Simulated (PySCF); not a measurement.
C2H7BrGaN. Atoms are numbered in the order given.

```xyz
12

Ga     0.7834    -0.2459     0.0000
H      2.3308    -0.3459     0.0000
Br    -0.2789     1.7913     0.0000
N     -0.3144    -1.6876     0.0000
C     -1.7527    -1.6176     0.0000
C      0.2092    -3.0300     0.0000
H     -2.1839    -2.1146     0.8909
H     -2.1839    -2.1146    -0.8909
H     -2.0920    -0.5717     0.0000
H     -0.1219    -3.5997    -0.8905
H     -0.1219    -3.5997     0.8905
H      1.3104    -3.0263     0.0000
```

Geometry optimised at PBE0-D3(BJ)/def2-SVP. Other conformers were not sampled.

Calculation: r2SCAN/def2-TZVP in PySCF.

ESP charges are fitted to the potential on shells at 1.4 to 2.0 van der Waals radii. Atomic charges (e):

```tsv
atom	Mulliken	ESP fit	Löwdin	meta-Löwdin	IAO
Ga1	0.35	0.37	-0.06	0.46	0.59
H2	-0.03	-0.10	-0.08	-0.05	-0.12
Br3	-0.31	-0.24	0.14	-0.28	-0.27
N4	-0.20	0.05	-0.03	-0.32	-0.43
C5	-0.24	-0.48	-0.33	-0.23	-0.30
C6	-0.23	-0.45	-0.33	-0.23	-0.29
H7	0.10	0.15	0.11	0.10	0.13
H8	0.10	0.15	0.11	0.10	0.13
H9	0.13	0.14	0.12	0.12	0.15
H10	0.10	0.14	0.11	0.10	0.13
H11	0.10	0.14	0.11	0.10	0.13
H12	0.12	0.14	0.12	0.12	0.14
```
